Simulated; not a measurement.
Fl, 114 electrons, occupied as [Rn] 5f14 6d9 7s2 7p3 (a chosen configuration; the ground configuration is not known).

Method: Dirac Kohn-Sham, LDA (Slater exchange, Perdew-Wang correlation), spin-unpolarised, spherical densities, finite nucleus; open shells are shared between the two j in proportion to 2j + 1; Fermi nuclear charge, rms radius 6.1 fm (estimated from 0.836 A^(1/3) + 0.57 fm); computed with a radial shooting solver on a logarithmic mesh with Libxc functionals.

Energy parts (eV):
| part | energy |
|---|---|
| total | -1352989.13 |
| kinetic | 1971230.39 |
| electron-nucleus | -3783825.38 |
| Hartree | 478789.50 |
| exchange-correlation | -19183.65 |

Orbitals (lengths in bohr, moments of r in powers of bohr):
orbital  occ.  eigenvalue (eV)       <r^4>       <r>  small-component weight
1s1/2       2        -200781.3   5.579e-08  0.009494                2.15e-01
2s1/2       2        -41160.53   6.588e-06   0.03889                5.34e-02
2p1/2       2        -40220.56   3.364e-06   0.02993                5.43e-02
2p3/2       4        -28220.89  0.00001082   0.04370                4.03e-02
3s1/2       2        -11077.25   0.0002389    0.1034                1.88e-02
3p1/2       2        -10592.54   0.0001903   0.09527                1.90e-02
3p3/2       4        -7682.853   0.0004405    0.1198                1.48e-02
3d3/2       4        -6897.123   0.0002637    0.1020                1.47e-02
3d5/2       6        -6411.389   0.0003247    0.1086                1.38e-02
4s1/2       2        -3194.519    0.004480    0.2220                7.37e-03
4p1/2       2        -2951.850    0.004269    0.2170                7.32e-03
4p3/2       4        -2117.897    0.008760    0.2617                5.70e-03
4d3/2       4        -1734.487    0.008230    0.2528                5.47e-03
4d5/2       6        -1602.518    0.009745    0.2645                5.15e-03
4f5/2       6        -1099.635    0.007848    0.2434                4.79e-03
4f7/2       8        -1060.567    0.008487    0.2489                4.66e-03
5s1/2       2        -847.6373     0.06388    0.4376                2.83e-03
5p1/2       2        -737.1349     0.06887    0.4433                2.73e-03
5p3/2       4        -494.2167      0.1400    0.5303                2.07e-03
5d3/2       4        -331.8886      0.1820    0.5583                1.82e-03
5d5/2       6        -297.9645      0.2173    0.5838                1.69e-03
6s1/2       2        -165.1713       1.060    0.8851                8.66e-04
6p1/2       2        -124.0743       1.372    0.9378                7.73e-04
5f5/2       6        -105.3483      0.4334    0.6664                1.26e-03
5f7/2       8         -97.9547      0.4775    0.6822                1.21e-03
6p3/2       4         -70.9414       3.275     1.161                5.17e-04
6d3/2     3.6         -23.0107       9.547     1.459                3.24e-04
6d5/2     5.4         -18.4561       12.94     1.564                2.83e-04
7s1/2       2         -17.5312       38.54     2.122                1.54e-04
7p1/2       1          -8.4121       92.52     2.570                1.02e-04
7p3/2       2          -3.5196       398.1     3.636                4.68e-05

The highest occupied level is 7p3/2 at -3.520 eV. The electron density at the nucleus is 4.175e+07 e/bohr^3. The density falls to 0.001 e/bohr^3 at r = 4.95 bohr. Summed over all electrons, <r^2> = 97.67 bohr^2, which gives a Langevin (diamagnetic) susceptibility term of -77.4 x 10^-6 cm^3/mol.

The run behind this took 0.22 s (wall time) on one thread (processor not recorded).
